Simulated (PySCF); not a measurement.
C3H11AlO2S2.
Cartesian coordinates in Å at the PBE0-D3(BJ)/def2-SVP level; atoms count from 1:
```
atom  x, y, z in Å
C1    -1.402    1.514   -0.980
S2    -1.132   -0.275   -0.983
Al3   -2.895   -1.059    0.594
C4     0.227   -0.449    0.186
S5     1.781    0.142   -0.538
C6     3.000   -0.351    0.663
O7     1.725    1.603   -0.552
O8     2.014   -0.609   -1.761
H9    -1.618    1.859    0.040
H10   -2.274    1.682   -1.625
H11   -0.514    2.013   -1.386
H12   -2.522    0.002    1.745
H13   -4.198   -0.794   -0.291
H14   -2.326   -2.546    0.783
H15    0.021    0.102    1.117
H16    0.325   -1.526    0.389
H17    3.951    0.021    0.259
H18    3.021   -1.446    0.734
H19    2.785    0.125    1.628
```

Level: PBE0/pcSseg-1 in PySCF, non-relativistic, on one gas-phase PBE0-D3(BJ)/def2-SVP geometry that isn't relaxed in the solvent. The solvent is an IEF-PCM continuum (Bondi radii, 1.10 Å for H, scaled by 1.2). Only the electrostatic response of the medium enters.

| run | E − E(gas) (kJ/mol) | HOMO (eV) | HOMO–LUMO gap (eV) | dipole (D) |
| --- | --- | --- | --- | --- |
| gas | 0.00 | -7.92 | 7.46 | 3.73 |
| P | -61.76 | -8.09 | 7.97 | 4.80 |
| Q | -29.68 | -8.00 | 7.75 | 4.21 |

The runs were made in acetone and benzene. Which run belongs to which solvent?

P = acetone, Q = benzene. The dielectric constants are 2.271 (benzene), 20.49 (acetone), and the energy falls further as ε rises. In this model the ground state sees the solvent through ε alone.

How constant is the ratio of the lowering to (ε − 1)/(2ε + 1)?

```tsv
solvent	(ε − 1)/(2ε + 1)	E − E(gas) (kJ/mol)	ratio (kJ/mol)	polarisation term (kJ/mol)
benzene	0.229	-29.68	-129.4	-31.71
acetone	0.464	-61.76	-133.0	-71.11
```

The ratio changes by +2.8 % in size from benzene to acetone. The polarisation term is half the interaction of the solute with the induced surface charges.

Timing: 3 timed runs behind this (PBE0/pcSseg-1 NMR shielding; inputs of 19 atoms) took 39 to 42 s of wall time each, on one thread of Arm Neoverse V1. The hosts were shared, so the times are rough.
